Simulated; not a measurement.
Input:

```yaml
crystal:
  periodic: [false, false, false]
  atoms:
    - { symbol: F, position_ang: [1.3457, -1.3153, -1.2957] }
    - { symbol: B, position_ang: [0.476, -0.386, -0.5146] }
    - { symbol: Al, position_ang: [0.3937, 1.6367, -0.9536] }
    - { symbol: Si, position_ang: [-0.4976, -1.0744, 0.9528] }
    - { symbol: H, position_ang: [-0.56713, 2.59095, -0.07227] }
    - { symbol: H, position_ang: [1.20344, 2.23028, -2.1922] }
    - { symbol: H, position_ang: [-1.9677, -0.8013, 0.7189] }
    - { symbol: H, position_ang: [-0.3279, -2.5205, 1.05] }
    - { symbol: H, position_ang: [-0.1458, -0.4226, 2.2504] }
basis:
  gaussian: { orbitals: def2-SVP }
hamiltonian:
  xc: b3lyp
  dispersion: d4
relax:
  f_tol: 0.015
  max_steps: 40
```

Launched with:

```bash
$ dft run input.yaml --threads 1 --pin off --max-ram 2048MiB --backend cpu --events-out ev --progress --plain --runs-dir out
```

Hardware: 1 thread of Arm Neoverse V1, on a shared host.

Question: Roughly how long does this run take, and how much memory?

Answer: 36 s, with a peak of 0.17 GiB, for 8 ionic steps.
